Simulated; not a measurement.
Coupled-cluster diagnostics for the cluster Li3Si2.

Geometry of the doublet (PBE0-D4/def2-TZVP):

```csv
atom,x (Å),y (Å),z (Å)
Li1,1.108,1.279,0.383
Li2,-0.299,-0.871,2.156
Li3,0.710,-1.382,-0.816
Si4,-1.175,0.128,0.064
Si5,-0.345,0.846,-1.786
```

Correlated methods freeze 10 core orbitals; core or outer-core shells of Li are correlated, in sets that lack core-valence functions. In CCSD on the charge 0 doublet the largest single amplitude is 0.16, so its Hartree–Fock determinant may place the open shell otherwise than the density functionals do. Another isomer (doublet) lies 0.30 eV lower at PBE0-D4/def2-TZVP; other spin states weren't run for this one.

Estimate the CCSD(T) correlation energy, the shares of MP2 and (T), T1 and the reference's ⟨S²⟩ for: charge 0, doublet, own geometry in def2-TZVPP; and the rough time on 4 threads of Arm Neoverse V1 on a shared host.


| state | basis | correlation (eV) | MP2 share (%) | (T) share (%) | T1 | ⟨S²⟩ (pure) | wall time | remarks |
| --- | --- | --- | --- | --- | --- | --- | --- | --- |
| charge 0, doublet, own geometry | def2-TZVPP | -10.744 | 81.1 | 5.8 | 0.071 | 1.45 (0.75) | 26 s | large T1 (0.071), spin-contaminated (⟨S²⟩ 1.45) |
Customary marks for T1 are 0.02 (closed shells), 0.045 (open shells) and about 0.05 (3d metals). T1 exceeds 0.02 in 1 of 1 rows and 0.045 in 1; the higher it lies, the less the single-reference result can be trusted.
